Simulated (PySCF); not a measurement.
All of these have the formula C2H5FO2Si. Level of theory: PySCF 2.14.0, density-fitted response routines, TDDFT B3LYP/def2-SVPD, vertical, gas phase, core orbitals frozen in the response. Geometries: GFN2-xTB; one conformer of each isolated species. Triplets are in the Tamm–Dancoff approximation.

A. `CO[Si@@H](F)C=O`
B. `O=CO[SiH2]CF`
C. `O=C(O)C[SiH2]F`

Lowest singlet levels (six at most, fewer where fewer were computed) with oscillator strengths:

1. 217 nm (f 0.003); 181 nm (f 0.012); 172 nm (f 0.046); 164 nm (f 0.014); 158 nm (f 0.003); 157 nm (f 0.023); T1 5.25 eV
2. 213 nm (f 0.001); 172 nm (f 0.004); 172 nm (f 0.001); 169 nm (f 0.023); 159 nm (f 0.022); 156 nm (f 0.004); T1 5.26 eV
3. 395 nm (f 0.001); 211 nm (f 0.014); 197 nm (f 0.019); 196 nm (f 0.020); 186 nm (f 0.019); 180 nm (f 0.010); T1 2.44 eV

Question: Match each spectrum to its molecule.

Answer: 1 = C, 2 = B, 3 = A.
- A: S1 at 3.14 eV, HOMO→LUMO (99%); Löwdin shares by element: HOMO oxygen 53% or more, carbon 20% or more, hydrogen 10% or more, silicon 10%; LUMO carbon 40% or more, oxygen 34% or more, silicon 11%, hydrogen 5% or more; HOMO -7.10 and LUMO -2.21 eV.
- B: S1 at 5.82 eV, HOMO→LUMO (97%); S1 has the pattern of n→π* at C=O; HOMO -8.51 and LUMO -0.78 eV; point group Cs.
- C: S1 at 5.72 eV, HOMO→LUMO (81%), HOMO→LUMO+1 (14%); Löwdin shares by element: HOMO oxygen 78%, carbon 17%; LUMO carbon 32%, silicon 20%, oxygen 18% or more (atoms not listed hold the other 30%); HOMO -8.13 and LUMO -0.77 eV.
B and C have S1 within 0.10 eV of each other; their strongest listed levels stand at 7.33 eV (f 0.023) and 7.22 eV (f 0.046).

Cost: 3 timed runs behind this (TDDFT B3LYP/def2-SVPD; inputs of 11 atoms) took 33 to 35 s of wall time each, on one thread (processor not recorded).
